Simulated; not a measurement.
`C[SiH](O)[SiH3]` + `BC` → `CB[SiH](O)[SiH3]` + CH₄  (formal exchange of groups at the Si–C bond)

Program: an electronic-structure code. Geometries: PBE0-D4/def2-TZVP. ΔE: electronic, gas phase. CBS: MP2 limit from def2 TZ/QZ plus the TZ coupled-cluster correction, frozen cores. This one scheme is used for every species. DFT in def2-TZVPP. Each species was taken in one conformer, which may not be the lowest.

| level | ΔE (kJ/mol) |
| --- | --- |
| PBE0-D4 | 5.1 |
| PBE0 | 7.2 |

Problem. What does CCSD(T)/CBS give? (Best estimate.)

Solution. The calculation gave: +14.0 kJ/mol. The listed levels differ from it by -8.9, -6.8 kJ/mol.

Largest T1 diagnostic among the species: 0.013.

In def2-TZVPP, CCSD(T) changes the Hartree–Fock value by −14.4 kJ/mol (the triples alone add −2.5 kJ/mol) and MP2 changes it by −9.0 kJ/mol. The D4 term adds −3.1 kJ/mol with B3LYP and −2.1 kJ/mol with PBE0; it sums over pairs of atoms, weighted by their polarisabilities, and B3LYP, whose exchange is more repulsive, gets the larger term.

B3LYP here is the variant with VWN-RPA as its local correlation; programs differ in this.

CCSD(T)/CBS has its own doubt, a few kJ/mol and more with outer-core shells, so smaller differences from it don't rank the levels.

Wall-clock times of runs on species here (5 to 14 atoms): PBE0-D4/def2-TZVPP single point (4 runs), 0.25 to 3.8 s each; CCSD(T)/def2-TZVPP single point (4 runs), 0.55 s to 13 min each. They ran on 2 to 4 threads of Arm Neoverse V2 (where recorded). Some hosts were shared, and the program was a development build.
